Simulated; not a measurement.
Reactions of CH₈OSSi₂, SMILES `[SiH3]OC([SiH3])S`.

Program: an electronic-structure code. Geometries: PBE0-D4/def2-TZVP. ΔE: electronic, gas phase. CBS: MP2 limit from def2 TZ/QZ plus the TZ coupled-cluster correction, frozen cores. This one scheme is used for every species. Double bonds are as drawn, so ΔE can hold a change between cis and trans. DFT in def2-TZVPP. Elements past krypton have def2 core potentials. For Sb outer-core shells are correlated without core-valence functions, which leaves a few kJ/mol of doubt a bond. Each species was taken in one conformer, which may not be the lowest.

```csv
reaction,ωB97X-V (kcal/mol),PBE0-D4 (kcal/mol),MP2/CBS(def2) (kcal/mol),CCSD(T)/CBS(def2) (kcal/mol)
`[SiH3]OC([SiH3])S` + `OC(S)S` → `OC(S)S[SiH3]` + `[SiH3]OCS`,-15.3,-15.4,-15.9,-15.3
`[SiH3]OC([SiH3])S` + `C[SiH](O)O` → `C[SiH](O)O[SiH3]` + `[SiH3]OCS`,-26.2,-24.0,-25.9,-26.0
`[SiH3]OC([SiH3])S` + `O[Si]1(O)CO1` → `O[Si]1(O[SiH3])CO1` + `OC([SiH3])S`,-0.5,0.1,0.2,-0.5
`[SiH3]OC([SiH3])S` + `C/C=C(\N)O` → `C/C=C(\O)[SiH3]` + `NC(S)O[SiH3]`,0.6,1.5,0.8,0.2
`[SiH3]OC([SiH3])S` + NH₃ → `NC(S)O[SiH3]` + SiH₄,5.9,6.9,9.1,8.0
`[SiH3]OC([SiH3])S` + H₂O → `OC([SiH3])S` + `O[SiH3]`,3.5,4.2,5.1,4.6
`[SiH3]OC([SiH3])S` + `[NH2][SbH][OH]` → `[OH][SbH][SiH3]` + `NC(S)O[SiH3]`,1.0,-1.3,3.8,2.3
```

Largest T1 diagnostic: 0.014, for `[NH2][SbH][OH]`.

Wall-clock times of runs on species here (3 to 13 atoms): PBE0-D4/def2-TZVPP single point (18 runs), 0.2 to 6.5 s each on 2 to 4 threads, plus one NVIDIA H100 GPU for 2 of the runs; PBE0-D4/def2-TZVP vibrational analysis (11 runs), 0.8 s to 3.2 min each on 2 threads. They ran on various AMD EPYC, Arm Neoverse and Intel Xeon processors (where recorded). Some hosts and some GPUs were shared, and the program was a development build.
